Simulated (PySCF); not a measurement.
## Correlation energy of At (astatine, neutral)

[Xe] 4f14 5d10 6s2 6p5, 2P determinant. Computed with PySCF 2.14 in cc-pVTZ-PP with ECP60MDF, with a scalar-relativistic core potential. Frozen: 5s2 5p6 5d10; 7 electrons correlated.

MP2 pair energies summed by pair of shells (mhartree):

```tsv
pair	energy	share (%)
6p-6p	-61.53	62.4
6s-6p	-31.70	32.1
6s-6s	-5.40	5.5
```

Total MP2 correlation energy: -98.63 mhartree.

Same-spin part -22.63 and opposite-spin part -76.01 mhartree; SCS-MP2 scales them by 1/3 and 6/5 to -98.75 mhartree.

| level | correlation energy (mhartree) |
| --- | --- |
| CCSD | -114.27 |
| (T) | -3.13 |
| CCSD(T) | -117.40 |

Diagnostics: T1 = 0.0060, D1 = 0.0169, largest double amplitude 0.040.

Question: Is a single reference adequate?

Answer: Yes, within this model without spin-orbit coupling: T1 lies below 0.03 and no double amplitude reaches 0.07.

Of two timed runs behind this, the shorter took 0.02 s of wall time and the longer 0.71 s, on one thread of Arm Neoverse V1. The hosts were shared, so the times are rough. Work shared with other runs, such as the integrals, isn't counted.
